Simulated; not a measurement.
The bohrium ion Bh7+, configuration [Rn] 5f14. All-electron calculation, non-relativistic Kohn-Sham, r2SCAN, spin-polarised, spherical densities, point nucleus; meta-GGA in the generalised Kohn-Sham scheme; relativity is left out, which matters for an element this heavy. Program: a radial shooting solver on a logarithmic mesh with Libxc functionals.

Unscreened Slater integrals over Kohn-Sham orbitals (hartree). They are taken over the spin-up orbitals.

F0(6p,6p): 0.66528
F2(6p,6p): 0.37013
F0(6p,5f): 0.78644
F2(6p,5f): 0.29994
G2(6p,5f): 0.12465
G4(6p,5f): 0.10327
F0(6p,6s): 0.68795
G1(6p,6s): 0.48270
F0(6p,5d): 0.80944
F2(6p,5d): 0.26181
G1(6p,5d): 0.063970
G3(6p,5d): 0.065301
F0(5f,5f): 1.1589
F2(5f,5f): 0.59227
F4(5f,5f): 0.39467
F6(5f,5f): 0.29314
F0(5f,6s): 0.83198
G3(5f,6s): 0.13851
F0(5f,5d): 1.2521
F2(5f,5d): 0.63965
F4(5f,5d): 0.42823
G1(5f,5d): 0.79374
G3(5f,5d): 0.50027
G5(5f,5d): 0.36075
F0(6s,6s): 0.71410
F0(6s,5d): 0.85938
G2(6s,5d): 0.082967
F0(5d,5d): 1.3726
F2(5d,5d): 0.72815
F4(5d,5d): 0.49931

Cost: the run behind this needed 0.42 s of wall time on one thread (processor not recorded).
